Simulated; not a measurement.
Program: an electronic-structure code. Geometries: PBE0-D4/def2-TZVP. ΔE: electronic, gas phase. CCSD(T)/CBS adds triple-zeta CCSD(T) − MP2 to the extrapolated MP2 energy (def2 sets, frozen cores). Functionals use def2-TZVPP. Elements past krypton have def2 core potentials. For Te outer-core shells are correlated without core-valence functions, which leaves a few kJ/mol of doubt a bond. One conformer a species, not always the lowest.

Reaction (substitution at a C–B bond): `CB[Te]C` + `[SiH3][CH]1[NH][AlH]1` → `C[N]1[AlH][CH]1[SiH3]` + `B[Te]C`

Question: Is it downhill or uphill in electronic energy at CCSD(T)/CBS, and by how much? (An estimate is asked.)

Answer: Computed: Uphill: ΔE = +65.8 kJ/mol.

Question: What do these levels give: B2PLYP, PBE, MP2/def2-TZVPP, CCSD/def2-TZVPP, SCS-MP2/def2-QZVPP, CCSD/CBS(def2)? (Best estimate.)

Answer: the program gave: B2PLYP 62.2, PBE 62.2, MP2/def2-TZVPP 63.7, CCSD/def2-TZVPP 62.6, SCS-MP2/def2-QZVPP 63.1, CCSD/CBS(def2) 67.3 kJ/mol.

Largest T1 diagnostic among the species: 0.015.

Wall times of runs on species here: PBE0-D4/def2-TZVP vibrational analysis (3 runs), 56 s to 4.5 min each. They ran on 2 to 4 threads of Intel Xeon 6975P-C or Intel Xeon at 2.6 GHz (where recorded). Some shared hosts; development build.
